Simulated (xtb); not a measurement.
xtb input (GFN2-xTB):

```bash
xtb mol.xyz --gfn 2 --sp --chrg 0 --uhf 1
```
mol.xyz:
```
5

P      0.96137432    -0.43871587     0.42963620
P     -0.88563636     0.31940383    -0.46907882
H      1.69503628     0.70692991     0.00998309
H     -1.04420076     1.52255596     0.26567279
H     -1.78690483    -0.43980534     0.31598352
```

Output:

```
           -------------------------------------------------
          |                Calculation Setup                |
           -------------------------------------------------

           -------------------------------------------------
          |                 G F N 2 - x T B                 |
           -------------------------------------------------

        Reference                      10.1021/acs.jctc.8b01176
      * Hamiltonian:
        H0-scaling (s, p, d)           1.850000    2.230000    2.230000
        zeta-weighting                 0.500000
      * Dispersion:
        s8                             2.700000
        a1                             0.520000
        a2                             5.000000
        s9                             5.000000
      * Repulsion:
        kExp                           1.500000    1.000000
        rExp                           1.000000
      * Coulomb:
        alpha                          2.000000
        third order                    shell-resolved
        anisotropic                    true
        a3                             3.000000
        a5                             4.000000
        cn-shift                       1.200000
        cn-exp                         4.000000
        max-rad                        5.000000

          ...................................................
          :                      SETUP                      :
          :.................................................:
          :  # basis functions                  23          :
          :  # atomic orbitals                  21          :
          :  # shells                            9          :
          :  # electrons                        13          :
          :  max. iterations                   250          :
          :  Hamiltonian                  GFN2-xTB          :
          :  restarted?                      false          :
          :  GBSA solvation                  false          :
          :  PC potential                    false          :
          :  electronic temp.          300.0000000     K    :
          :  accuracy                    1.0000000          :
          :  -> integral cutoff          0.2500000E+02      :
          :  -> integral neglect         0.1000000E-07      :
          :  -> SCF convergence          0.1000000E-05 Eh   :
          :  -> wf. convergence          0.1000000E-03 e    :
          :  Broyden damping             0.4000000          :
          :  net charge                          0          :
          :  unpaired electrons                  1          :
          ...................................................

 iter      E             dE          RMSdq      gap      omega  full diag
   1     -6.5449520 -0.654495E+01  0.573E+00    3.23       0.0  T
   2     -6.5482279 -0.327592E-02  0.332E+00    3.39       1.0  T
   3     -6.5483881 -0.160240E-03  0.102E+00    3.44       1.0  T
   4     -6.5484010 -0.129044E-04  0.283E-01    3.46       1.0  T
   5     -6.5484060 -0.495049E-05  0.146E-01    3.46       1.0  T
   6     -6.5484068 -0.773386E-06  0.332E-02    3.46       1.3  T
   7     -6.5484068 -0.797604E-07  0.103E-02    3.46       4.4  T
   8     -6.5484068 -0.514635E-08  0.404E-03    3.46      11.1  T
   9     -6.5484068 -0.212780E-09  0.543E-04    3.46      82.4  T
  10     -6.5484068 -0.758931E-10  0.183E-04    3.46     244.8  T

   *** convergence criteria satisfied after 10 iterations ***

         #    Occupation            Energy/Eh            Energy/eV
      -------------------------------------------------------------
         1        2.0000           -0.6732337             -18.3196
         2        2.0000           -0.6314090             -17.1815
         3        2.0000           -0.4826110             -13.1325
         4        2.0000           -0.4513012             -12.2805
         5        2.0000           -0.4436970             -12.0736
         6        2.0000           -0.3992541             -10.8643
         7        1.0000           -0.3471378              -9.4461 (HOMO)
         8                         -0.2199192              -5.9843 (LUMO)
         9                         -0.2044673              -5.5638
        10                         -0.1667286              -4.5369
        11                         -0.0736785              -2.0049
        12                         -0.0438812              -1.1941
       ...                                ...                  ...
        21                          0.9423512              25.6427
      -------------------------------------------------------------
                  HL-Gap            0.1272186 Eh            3.4618 eV
             Fermi-level           -0.3283622 Eh           -8.9352 eV

 SCC (total)                   0 d,  0 h,  0 min,  0.004 sec
 SCC setup                      ...        0 min,  0.000 sec (  3.105%)
 Dispersion                     ...        0 min,  0.000 sec (  0.827%)
 classical contributions        ...        0 min,  0.000 sec (  0.440%)
 integral evaluation            ...        0 min,  0.001 sec ( 16.588%)
 iterations                     ...        0 min,  0.002 sec ( 53.644%)
 molecular gradient             ...        0 min,  0.001 sec ( 21.986%)
 printout                       ...        0 min,  0.000 sec (  2.994%)

         :::::::::::::::::::::::::::::::::::::::::::::::::::::
         ::                     SUMMARY                     ::
         :::::::::::::::::::::::::::::::::::::::::::::::::::::
         :: total energy              -6.519717152088 Eh    ::
         :: gradient norm              0.028261071075 Eh/a0 ::
         :: HOMO-LUMO gap              3.461795211663 eV    ::
         ::.................................................::
         :: SCC energy                -6.548406738872 Eh    ::
         :: -> isotropic ES            0.000533965411 Eh    ::
         :: -> anisotropic ES         -0.000157062882 Eh    ::
         :: -> anisotropic XC          0.003200384105 Eh    ::
         :: -> dispersion             -0.002390337352 Eh    ::
         :: repulsion energy           0.028689586783 Eh    ::
         :: add. restraining           0.000000000000 Eh    ::
         :: total charge              -0.000000000000 e     ::
         :::::::::::::::::::::::::::::::::::::::::::::::::::::

           -------------------------------------------------
          |                Property Printout                |
           -------------------------------------------------

    * Orbital Energies and Occupations

         #    Occupation            Energy/Eh            Energy/eV
      -------------------------------------------------------------
         1        2.0000           -0.6732337             -18.3196
         2        2.0000           -0.6314090             -17.1815
         3        2.0000           -0.4826110             -13.1325
         4        2.0000           -0.4513012             -12.2805
         5        2.0000           -0.4436970             -12.0736
         6        2.0000           -0.3992541             -10.8643
         7        1.0000           -0.3471378              -9.4461 (HOMO)
         8                         -0.2199192              -5.9843 (LUMO)
         9                         -0.2044673              -5.5638
        10                         -0.1667286              -4.5369
        11                         -0.0736785              -2.0049
        12                         -0.0438812              -1.1941
        13                         -0.0219433              -0.5971
        14                         -0.0093816              -0.2553
        15                         -0.0057374              -0.1561
        16                          0.1418522               3.8600
Note: The following floating-point exceptions are signalling: IEEE_DENORMAL
normal termination of xtb
        17                          0.1470310               4.0009
        18                          0.3079079               8.3786
       ...                                ...                  ...
        21                          0.9423512              25.6427
      -------------------------------------------------------------
                  HL-Gap            0.1272186 Eh            3.4618 eV
             Fermi-level           -0.3283622 Eh           -8.9352 eV

     #   Z          covCN         q      C6AA      α(0)
     1  15 P        1.953    -0.054   182.080    25.491
     2  15 P        2.929    -0.086   164.167    23.020
     3   1 H        0.975     0.062     2.171     2.302
     4   1 H        0.976     0.042     2.409     2.426
     5   1 H        0.976     0.036     2.498     2.470

 Mol. C6AA /au·bohr⁶  :        952.792140
 Mol. C8AA /au·bohr⁸  :      44785.817136
 Mol. α(0) /au        :         55.709815

Wiberg/Mayer (AO) data.
largest (>0.10) Wiberg bond orders for each atom

 ---------------------------------------------------------------------------
     #   Z sym  total        # sym  WBO       # sym  WBO       # sym  WBO
 ---------------------------------------------------------------------------
     1  15 P    2.422 --     2 P    1.388     3 H    0.955
     2  15 P    3.322 --     1 P    1.388     5 H    0.955     4 H    0.942
     3   1 H    0.996 --     1 P    0.955
     4   1 H    0.998 --     2 P    0.942
     5   1 H    0.999 --     2 P    0.955
 ---------------------------------------------------------------------------

Topologies differ in total number of bonds
Writing topology from bond orders to xtbtopo.mol

molecular dipole:
                 x           y           z       tot (Debye)
 q only:        0.039       0.168       0.076
   full:       -0.097       0.398       0.195       1.153
molecular quadrupole (traceless):
                xx          xy          yy          xz          yz          zz
 q only:        0.620       0.439       0.064      -0.477       0.191      -0.683
  q+dip:        0.934       1.416       0.571      -1.865       0.680      -1.505
   full:        0.951       1.848       0.667      -2.308       1.299      -1.617

           -------------------------------------------------
          | TOTAL ENERGY               -6.519717152088 Eh   |
          | GRADIENT NORM               0.028261071075 Eh/α |
          | HOMO-LUMO GAP               3.461795211663 eV   |
           -------------------------------------------------

------------------------------------------------------------------------
------------------------------------------------------------------------
 total:
 SCF:
```
